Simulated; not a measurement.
W(NMe)2(OH)2 (C₂H₈N₂O₂W). Charge 0, multiplicity 1. Geometry PBE-D4/def2-SVP.

```tsv
atom	x (Å)	y (Å)	z (Å)
W1	0.9732	0.3297	-0.4384
N2	0.1237	-1.1616	-0.8781
C3	-0.8750	-2.1730	-0.9481
H4	-1.3214	-2.2257	-1.9672
H5	-0.4425	-3.1753	-0.7289
H6	-1.7054	-2.0034	-0.2251
N7	0.0669	1.2266	0.7917
C8	-0.9219	1.5640	1.7579
H9	-0.4816	1.6185	2.7797
H10	-1.3671	2.5615	1.5405
H11	-1.7566	0.8263	1.7896
O12	1.0675	1.4113	-2.0372
H13	0.9191	2.3721	-1.9790
O14	2.6715	-0.1441	0.3525
H15	3.0496	-1.0268	0.1901
```

In the def2 sets W takes a core potential; there is no spin–orbit coupling.

(1) Estimate the orbital energies around the gap (eV) with HF/def2-TZVP, PBE-D4/def2-TZVP, r2SCAN-D4/def2-TZVP, PBE0-D4/def2-SVP, BHLYP-D4/def2-TZVP.

Answers

(1) 
| orbital | HF/def2-TZVP | PBE-D4/def2-TZVP | r2SCAN-D4/def2-TZVP | PBE0-D4/def2-SVP | BHLYP-D4/def2-TZVP |
| --- | --- | --- | --- | --- | --- |
| HOMO−9 | -15.96 | -10.38 | -10.79 | -11.97 | -13.53 |
| HOMO−8 | -15.62 | -10.07 | -10.48 | -11.66 | -13.20 |
| HOMO−7 | -15.09 | -8.88 | -9.28 | -10.52 | -12.29 |
| HOMO−6 | -14.69 | -8.44 | -8.85 | -10.03 | -11.88 |
| HOMO−5 | -14.50 | -8.39 | -8.78 | -10.01 | -11.76 |
| HOMO−4 | -13.51 | -7.46 | -7.84 | -8.94 | -10.76 |
| HOMO−3 | -11.20 | -6.60 | -6.88 | -7.92 | -9.24 |
| HOMO−2 | -10.90 | -6.31 | -6.59 | -7.63 | -8.98 |
| HOMO−1 | -10.01 | -5.85 | -6.09 | -7.01 | -8.26 |
| HOMO | -9.78 | -5.52 | -5.77 | -6.70 | -7.97 |
| LUMO | 2.33 | -1.31 | -1.18 | -0.43 | 0.26 |
| LUMO+1 | 3.14 | -1.13 | -0.98 | -0.21 | 0.57 |
| LUMO+2 | 3.29 | -0.75 | -0.44 | 0.18 | 0.78 |
| LUMO+3 | 3.68 | -0.38 | -0.14 | 0.71 | 1.36 |
| LUMO+4 | 3.71 | -0.08 | 0.16 | 0.84 | 1.52 |
| LUMO+5 | 3.91 | -0.07 | 0.34 | 0.89 | 1.57 |

Timing: 5 timed runs behind this (inputs of 15 atoms) took 2.4 to 6 s of wall time each (median 3 s), on 4 threads of Arm Neoverse V2. Of these: PBE0-D4/def2-SVP single point, 2.4 s; PBE-D4/def2-TZVP single point, 3 s; BHLYP-D4/def2-TZVP single point, 4.8 s; r2SCAN-D4/def2-TZVP single point, 6 s. Launch command: `dft run in.yaml --threads 4 --pin off --events-out ev --progress --plain --max-ram 4787MiB`. The times give a sense of scale, and aren't a controlled comparison. The hosts were shared, and the program was a development build.
